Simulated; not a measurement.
Hf(C5H4SeMe)Cl3 (C₆H₇Cl₃HfSe). The state is a triplet with charge 0. Geometry r2SCAN-D4/def2-SVP, that of the neutral singlet; atoms count from 1.

Cartesian coordinates in Å:
```
Hf -0.743 -1.411 0.736
C -0.317 0.728 -0.465
Se -0.464 2.265 0.634
C 1.396 2.401 1.190
C -1.428 0.107 -1.111
C -0.962 -1.081 -1.741
C 0.425 -1.205 -1.477
C 0.829 -0.094 -0.684
H 1.451 3.288 1.836
H 2.046 2.545 0.316
H 1.682 1.508 1.765
H -2.453 0.477 -1.114
H -1.573 -1.788 -2.303
H 1.068 -2.025 -1.801
H 1.834 0.086 -0.304
Cl -0.788 -3.756 0.413
Cl -2.876 -0.932 1.651
Cl 0.873 -1.112 2.458
```

In the def2 sets Hf takes a core potential; there is no spin–orbit coupling. Single mean-field runs in def2-TZVP are fitted with def2-universal-jkfit. At PBE0-D4/def2-TZVP a singlet of charge 0 lies 3.71 eV below the triplet at the same geometry.

Problem. Estimate the Mulliken populations from the PBE0/def2-TZVP orbitals of the program.

Solution. 
```tsv
atom	charge (e)	spin (α − β)	d electrons
Hf1	0.87	0.61	2.14
C2	-0.02	0.20	–
Se3	0.32	0.44	–
C4	-0.45	-0.02	–
C5	-0.22	0.06	–
C6	-0.18	0.35	–
C7	-0.14	0.34	–
C8	-0.23	-0.09	–
H9	0.18	0.00	–
H10	0.17	0.01	–
H11	0.19	0.01	–
H12	0.18	-0.01	–
H13	0.17	-0.02	–
H14	0.18	-0.02	–
H15	0.18	0.00	–
Cl16	-0.38	0.09	–
Cl17	-0.41	0.02	–
Cl18	-0.43	0.03	–
```
Mulliken values depend strongly on the basis.

Problem. Where does the spin sit?

Solution. Summed by element: Hf 0.61, C 0.83, Se 0.44, H -0.02, Cl 0.14, of 2 unpaired in all. Largest on single atoms: Hf1 0.61, Se3 0.44, C6 0.35.

Problem. And the Mayer bond orders between heavy atoms (over 0.3)?

Solution. Hf1–C5 0.36 (2.49 Å); Hf1–C6 0.40 (2.51 Å); Hf1–C7 0.30 (2.51 Å); Hf1–Cl16 1.00 (2.37 Å); Hf1–Cl17 1.02 (2.37 Å); Hf1–Cl18 0.94 (2.38 Å); C2–Se3 1.29 (1.90 Å); C2–C5 1.11 (1.43 Å); C2–C8 1.14 (1.43 Å); Se3–C4 1.02 (1.95 Å); C5–C6 1.25 (1.42 Å); C6–C7 1.02 (1.42 Å); C7–C8 1.34 (1.42 Å).
